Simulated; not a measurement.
One start relaxed at several levels (unnamed code in def2-TZVP; the program runs unrestricted): [BBr3]+, multiplicity 2.

```xyz
4

B      0.0343    -0.0053     0.0173
Br    -1.5245    -1.1053    -0.1175
Br     0.0053     1.6646    -0.8639
Br     1.4849    -0.5540     0.9640
```
Charge +1, spin multiplicity 2.

Bonds are judged by distance (1.2 times the sum of covalent radii, 1.32 for bridging hydrogen, 1.5 where pieces are held stiffly; atoms across a flat four-ring of two O, N, S or halogen bridges, and doubly bridged s-block atoms, are not joined).

The multiplicity alone is fixed; the levels may sit in different spatial states.

```json
[
 {"level": "PBE", "first stationary point": "minimum", "lowering from it (kcal/mol)": "0.0", "final structure": "same bonds, trigonal planar", "point group": "D3h", "B–Br bonds (Å)": "1.892", "lowest mode (cm⁻¹)": "97", "rough cost (core-s, shared machine)": "200"},
 {"level": "r2SCAN", "first stationary point": "minimum", "lowering from it (kcal/mol)": "0.0", "final structure": "same bonds, trigonal planar", "point group": "D3h", "B–Br bonds (Å)": "1.884", "lowest mode (cm⁻¹)": "95", "rough cost (core-s, shared machine)": "400"},
 {"level": "B3LYP (VWN5)", "first stationary point": "minimum", "lowering from it (kcal/mol)": "0.0", "final structure": "same bonds, trigonal planar", "point group": "D3h", "B–Br bonds (Å)": "1.890", "lowest mode (cm⁻¹)": "84", "rough cost (core-s, shared machine)": "500"},
 {"level": "PBE0", "first stationary point": "minimum", "lowering from it (kcal/mol)": "0.0", "final structure": "same bonds, trigonal planar", "point group": "D3h", "B–Br bonds (Å)": "1.876", "lowest mode (cm⁻¹)": "59", "rough cost (core-s, shared machine)": "400"}
]
```

No other multiplicity that converged ends lower. At the end point <S²> = 0.75.
